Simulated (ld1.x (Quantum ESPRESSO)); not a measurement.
## Logarithmic derivatives: Nd, PAW

```
Element                 : Nd (Z = 60)
Generator               : ld1.x (Quantum ESPRESSO) 7.5
Type                    : PAW
Functional              : PBEsol
Relativity              : scalar-relativistic
Frozen core             : [Kr] 4d10
Valence charge          : 14
Reference configuration : 4f3 5s2 5p6 5d0 6s0 6p0 (charge +3)
Partial waves           : 5s (bound): rcut 1.95, rcutus 2.30 bohr; 6s (bound, empty): rcut 1.95, rcutus 2.30 bohr; 5p (bound): rcut 2.70, rcutus 2.90 bohr; 6p (bound, empty): rcut 2.70, rcutus 2.90 bohr; 5d (bound, empty): rcut 2.15, rcutus 2.70 bohr; 5d channel at 0.4 Ry: rcut 2.15, rcutus 2.70 bohr; 4f (bound): rcut 1.05, rcutus 1.25 bohr; 4f channel at 0.25 Ry: rcut 1.05, rcutus 1.25 bohr
Local potential         : all-electron potential smoothed inside 2.15 bohr (lloc = -1)
Core correction         : a·sin(br)/r model core, default radius (ld1.x builds one for every PAW set, though the input has nlcc=.false.)
Augmentation charge     : PSQ, inside the norm-conserving radii
```

The phase is arctan(r·u′/u) with u = r·R(r), unwrapped; energies in Ry, scanned from -7 to 5 Ry. A pole is an energy at which the radial function vanishes at the test radius. The pseudo phase is shifted by a multiple of π to meet the all-electron one at the reference energy, and phase errors are pseudo minus all-electron; the curves can meet again beyond the range given. Levels narrower than the energy grid can be missing from the lists of poles.

Q: For each channel, where are the poles, and over which energies does the pseudopotential scatter like the atom?

A:

```
channel  radius (bohr)  reference energy (Ry)  poles, all-electron  poles, pseudo  unbroken range about the reference energy with phases within 0.05 rad  phase error 1 Ry above the reference energy (rad)
      s           3.16                  -1.56          -4.92, 0.42    -4.92, 0.90                                                              below 0.8                                             +0.004
      p           3.16                  -1.20          -3.43, 1.56    -3.43, 1.53                                                              below 3.9                                             -0.005
      d           3.16                  -1.77          -1.31, 3.58    -1.31, 3.84                                                        the whole range                                             +0.001
      f           3.16                  -2.27          -2.25, 1.19    -2.25, 1.19                                                              below 3.3                                             +0.000
```

The ghost test of this file was not conclusive. Its overlap operator is not positive definite in a basis up to 400 Ry (lowest eigenvalue s -0.49, p -0.12, d -0.10), so the file is unfit for use: the generalised eigenproblem breaks down once the basis is large enough, and its test numbers describe a broken file.

Phases in the f channel:

| E (Ry) | all-electron | pseudo |
| --- | --- | --- |
| -7.00 | 1.442 | 1.442 |
| -6.74 | 1.439 | 1.439 |
| -6.48 | 1.436 | 1.436 |
| -6.22 | 1.433 | 1.433 |
| -5.96 | 1.429 | 1.429 |
| -5.70 | 1.425 | 1.425 |
| -5.44 | 1.421 | 1.421 |
| -5.18 | 1.417 | 1.417 |
| -4.92 | 1.411 | 1.411 |
| -4.66 | 1.406 | 1.406 |
| -4.40 | 1.400 | 1.400 |
| -4.14 | 1.393 | 1.393 |
| -3.88 | 1.385 | 1.385 |
| -3.62 | 1.375 | 1.375 |
| -3.36 | 1.364 | 1.364 |
| -3.10 | 1.351 | 1.351 |
| -2.84 | 1.333 | 1.333 |
| -2.58 | 1.302 | 1.302 |
| -2.32 | 1.069 | 1.069 |
| -2.06 | -1.807 | -1.807 |
| -1.80 | -1.861 | -1.861 |
| -1.54 | -1.911 | -1.911 |
| -1.28 | -1.978 | -1.977 |
| -1.02 | -2.083 | -2.082 |
| -0.76 | -2.278 | -2.278 |
| -0.50 | -2.721 | -2.720 |
| -0.24 | -3.560 | -3.560 |
| 0.02 | -4.159 | -4.159 |
| 0.28 | -4.419 | -4.419 |
| 0.54 | -4.551 | -4.551 |
| 0.80 | -4.631 | -4.631 |
| 1.06 | -4.688 | -4.688 |
| 1.32 | -4.734 | -4.733 |
| 1.58 | -4.774 | -4.773 |
| 1.84 | -4.813 | -4.813 |
| 2.10 | -4.857 | -4.856 |
| 2.36 | -4.910 | -4.908 |
| 2.62 | -4.985 | -4.981 |
| 2.88 | -5.108 | -5.098 |
| 3.14 | -5.360 | -5.334 |
| 3.40 | -6.011 | -5.928 |
| 3.66 | -6.951 | -6.875 |
| 3.92 | -7.376 | -7.342 |
| 4.18 | -7.552 | -7.532 |
| 4.44 | -7.644 | -7.631 |
| 4.70 | -7.702 | -7.691 |
| 4.96 | -7.742 | -7.733 |

Cost: the calculation behind this took 2.8 s of wall time on one thread (processor not recorded).
